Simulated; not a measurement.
Input:

Input:
```yaml
crystal:
  periodic: [false, false, false]
  atoms:
    - {symbol: Si, position_ang: [-0.69467786, 0.70320568, 1.12848620]}
    - {symbol: Br, position_ang: [0.68014446, -0.68320349, -0.44602368]}
    - {symbol: F, position_ang: [-1.56439622, 1.56302694, -0.02088642]}
basis:
  gaussian:
    orbitals: 6-31G
total_charge: -1
magnetization: {spin_polarized: true, initial_magnetization: 1}
correlation: {method: ccsd_t, electrons: outside_noble_gas}
```

### Question
What final total energy does it print?

### Answer
-2960.66780 Eh (CCSD(T)/6-31G).
